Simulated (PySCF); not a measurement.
**NMR parameters from quadrupole coupling constants**

Species: Cu(CO)(NH2), CH2CuNO (singlet state).
Cartesian coordinates in Å at the PBE0-D3(BJ)/def2-SVP level; atoms count from 1:
```
atom  x, y, z in Å
Cu1    0.0013    0.0020    0.3029
C2     0.0068    0.0038    2.0942
O3     0.0094    0.0043    3.2294
N4    -0.0039   -0.0013   -1.4822
H5     0.5540   -0.6092   -2.0717
H6    -0.5675    0.6004   -2.0726
```

Computed at PBE0/pcSseg-1 (pcSseg-2 on Cu) (PySCF, non-relativistic):

| atom | environment | nucleus | spin I | Q (b) | CQ = χzz (MHz) | η |
| --- | --- | --- | --- | --- | --- | --- |
| Cu1 | copper bonded to C and N | 63Cu | 3/2 | -0.22 | 57.443 | 0.722 |
| O3 | oxygen bonded to C | 17O | 5/2 | -0.0256 | 2.657 | 0.608 |
| N4 | nitrogen bonded to Cu and 2 H | 14N | 1 | 0.02044 | -4.283 | 0.506 |

Q: Which field gradients stand behind these couplings (CQ in MHz = 234.96 × Q in b × Vzz in au)?

A: The tensor is traceless, so η fixes the two smaller values:

| atom | Vxx (au) | Vyy (au) | Vzz (au) | Vzz (10²¹ V/m²) |
| --- | --- | --- | --- | --- |
| Cu1 | 0.155 | 0.957 | -1.111 | -10.80 |
| O3 | 0.087 | 0.355 | -0.442 | -4.29 |
| N4 | 0.220 | 0.671 | -0.892 | -8.67 |

Q: Give the quadrupolar product PQ = |CQ|√(1 + η²/3), the quadrupolar frequency νQ = 3|CQ|/[2I(2I − 1)] and the Larmor frequency ν0 = |g| × 7.62259 MHz/T × B at 28.2 T, with g(63Cu) = 1.48240, g(17O) = −0.75752, g(14N) = 0.40376.

A: 
```csv
atom,PQ (MHz),νQ (MHz),ν0 (MHz),νQ/ν0
Cu1,62.23,28.72,318.65,0.090
O3,2.816,0.399,162.83,0.002
N4,4.462,6.425,86.79,0.074
```

For Cu1: PQ = 57.44 × 1.0833, νQ = 57.44 × 0.5000, ν0 = 11.2997 MHz/T × 28.2 T.

Q: For half-integer spins with νQ below a tenth of ν0, find the second-order shift of the centre of gravity of the central transition at 28.2 and 35.2 T.

A: δ = −(3/40)(PQ/ν0)² [I(I + 1) − 3/4]/[I²(2I − 1)²], in ppm:

| site | 28.2 T | 35.2 T |
| --- | --- | --- |
| 63Cu at Cu1 | -953 | -612 |
| 17O at O3 | -1.79 | -1.15 |

Q: Quadrupolar 1/T1 and linewidth for τc = 20 ps (extreme narrowing, isotropic tumbling)?

A: Rate = (3π²/10) PQ² τc (2I + 3)/[I²(2I − 1)], the same for T1 and T2; width = rate/π.

```tsv
site	spin factor (2I + 3)/[I²(2I − 1)]	1/T1 (s⁻¹)	T1 (ms)	linewidth (Hz)
63Cu at Cu1	1.333	306000	0.00327	97300
17O at O3	0.320	150	6.65	47.8
14N at N4	5.000	5890	0.17	1880
```

The couplings are those of the rigid, isolated species; surroundings and motion change them. The basis is small and wasn't made for field gradients, so the couplings can be 20 % off. Field gradients at transition-metal nuclei can change strongly with the functional.

The run behind these numbers computed NMR shieldings as well. Time: 8.6 s. Hardware: one thread of an x86-64 server, on a shared host.
